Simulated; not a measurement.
Dispersion coefficients C6 (hartree bohr^6) between ground-configuration atoms and ions, from the Casimir-Polder integral (3/pi) of alpha_A(iw) alpha_B(iw). Method: scalar-relativistic Kohn-Sham, PBE, spin-polarised, spherical densities, finite nucleus; open shells are filled with parallel spins first (spin-orbit coupling, left out, can overturn this in heavy ions); Fermi nuclear charge, rms radius of each element as measured or else 0.836 A^(1/3) + 0.57 fm; computed with a radial shooting solver on a logarithmic mesh with Libxc functionals. Response by self-consistent Sternheimer equations with the Hartree and adiabatic LDA kernel, the relativistic mass of each level held fixed and spin-orbit coupling left out. For heavy and open-shell atoms this level of theory can miss by tens of per cent.

\begin{tabular}{lrrrrrrr}
C6 & S & Ta+ & Rf2+ & F & Pr & Ca & Mg+ \\ \hline
S & 145.7 &  &  &  &  &  &  \\
Ta+ & 219.8 & 340.0 &  &  &  &  &  \\
Rf2+ & 187.4 & 285.4 & 244.5 &  &  &  &  \\
F & 38.82 & 57.44 & 51.05 & 11.52 &  &  &  \\
Pr & 610.6 & 1007 & 794.3 & 142.6 & 3624 &  &  \\
Ca & 460.6 & 759.7 & 597.9 & 106.3 & 2734 & 2066 &  \\
Mg+ & 125.9 & 202.1 & 162.9 & 30.08 & 671.2 & 508.8 & 129.9 \\
\end{tabular}

Static polarisabilities (bohr^3): S ([Ne] 3s2 3p4) 21.26, Ta+ ([Xe] 4f14 5d3 6s1) 39.75, Rf2+ ([Rn] 5f14 7s2) 28.19, F ([He] 2s2 2p5) 4.286, Pr ([Xe] 4f3 6s2) 211.6, Ca ([Ar] 4s2) 152.4, Mg+ ([Ne] 3s1) 31.14. The combination rule 2 Ca Cb / ((alpha_b/alpha_a) Ca + (alpha_a/alpha_b) Cb) gives 218.1 for Ta+-S, against 219.8 from the integral.

Cost: 7 timed runs behind this took 0.37 to 2.5 s of wall time each (median 0.7 s), on one thread (processor not recorded).
